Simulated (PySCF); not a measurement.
Cl3In, singlet, at a GFN2-xTB geometry (such geometries of metal compounds can be far from the true shape) (core potentials on In); HF/def2-SV(P) (PySCF).

Starting point, a job that works:

PySCF was given this input:
```python
from pyscf import gto, scf

mol = gto.Mole()
mol.atom = '''
In
Cl 1 2.296288
Cl 1 2.296288 2 120.000000
Cl 1 2.296288 2 120.000000 3 180.000000
'''
mol.basis = 'def2-sv(p)'
mol.ecp = {'In': 'def2-sv(p)'}
mol.verbose = 4
mol.build()

mf = scf.RHF(mol)
mf.kernel()
mf.analyze()
```

It converges to -1567.43696 Eh.

Edit:
```diff
 mol.basis = 'def2-sv(p)'
-mol.ecp = {'In': 'def2-sv(p)'}
 mol.build()
```

**Question.** Predict the outcome of the edited job.

**Answer.** The core potential that belongs to the basis was left out. The run ends without an error, but with the wrong result: -2929.93479 Eh against -1567.43696 Eh for the correct input (-1362.50 Eh). Signs: nuclear repulsion 691.25 Eh in place of 362.17 Eh; electrons (alpha, beta) 50, 50 in place of 36, 36.

Edit:
```diff
 '''
-mol.basis = 'def2-sv(p)'
-mol.ecp = {'In': 'def2-sv(p)'}
+mol.basis = 'df2-sv(p)'
 mol.build()
```

**Question.** What does the program do after this edit?

**Answer.** The basis name is misspelt as df2-sv(p). The program stops before any SCF cycle: `pyscf.lib.exceptions.BasisNotFoundError: df2-sv(p)`.

Edit:
```diff
 Cl 1 2.296288
-Cl 1 2.296288 2 120.000000
+Cl 1 2.296288 2 2.094395
 Cl 1 2.296288 2 120.000000 3 180.000000
```

**Question.** What does the program do after this edit?

**Answer.** The angle in row 3 of the Z-matrix is in radians. The run ends without an error, but with the wrong result: -474.93156 Eh against -1567.43696 Eh for the correct input (1092.51 Eh). Signs: nuclear repulsion 2145.37 Eh in place of 362.17 Eh.

Edit:
```diff
 Cl 1 2.296288
-Cl 1 2.296288 2 120.000000
+Cl 1 2.296288 1 120.000000
 Cl 1 2.296288 2 120.000000 3 180.000000
```

**Question.** What happens when this is run?

**Answer.** Row 3 names one atom for both the bond and the angle. The program stops before any SCF cycle: `numpy.linalg.LinAlgError: A singular matrix detected: slice(s) [0] are singular.`.
